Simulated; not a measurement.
Values are calculated unless marked as measured or tabulated.
All-electron atom: Hf3+ in [Xe] 4f14 5d1. Level of theory: Dirac Kohn-Sham, HCTH/407, spin-unpolarised, spherical densities, finite nucleus; open shells fill j = l - 1/2 first; Fermi nuclear charge, rms radius 5.347 fm (a radial shooting solver on a logarithmic mesh with Libxc functionals).

Normalised radial functions P(r) = r R(r) (large component), r in bohr:

r           4d5/2    5s1/2   4f7/2
0.002225   0.0001   0.1046  0.0000
0.002991   0.0002   0.1260  0.0000
0.003989   0.0005   0.1474  0.0000
0.005321   0.0012   0.1665  0.0000
0.007154   0.0028   0.1791  0.0000
0.009541   0.0062   0.1773  0.0001
0.01273    0.0136   0.1525  0.0002
0.01711    0.0293   0.0932  0.0005
0.02282    0.0602  -0.0018  0.0013
0.03068    0.1207  -0.1276  0.0037
0.04092    0.2239  -0.2412  0.0098
0.05458    0.3851  -0.2817  0.0248
0.07338    0.6040  -0.1753  0.0607
0.09787    0.8085   0.0786  0.1342
0.1305     0.8682   0.3461  0.2706
0.1755     0.5959   0.3711  0.4956
0.2341    -0.0624   0.0101  0.7821
0.3122    -0.8939  -0.4754  1.0621
0.4197    -1.4599  -0.5427  1.2240
0.5598    -1.4234   0.0254  1.1814
0.7467    -0.9556   0.7762  0.9694
1.004     -0.4351   1.1161  0.6761
1.339     -0.1346   0.8941  0.4083
1.786     -0.0255   0.4564  0.2063
2.401     -0.0024   0.1390  0.0807
3.202     -0.0001   0.0252  0.0245
4.271     0.0000   0.0022  0.0048
5.742     0.0000   0.0001  0.0005

4d5/2: eigenvalue -230.86 eV, 1 radial node at r = 0.229 bohr, <r> = 0.539 bohr, 90 % of the charge inside 0.810 bohr. 5s1/2: eigenvalue -94.638 eV, 4 radial nodes at r = 0.0227, 0.0905, 0.235, 0.555 bohr, <r> = 1.13 bohr, 90 % of the charge inside 1.62 bohr. 4f7/2: eigenvalue -44.497 eV, 0 radial nodes, <r> = 0.674 bohr, 90 % of the charge inside 1.14 bohr.

Cost: the run behind this took 0.17 s (wall time) on one thread of Arm Neoverse V2. The host was shared, so the time is rough.
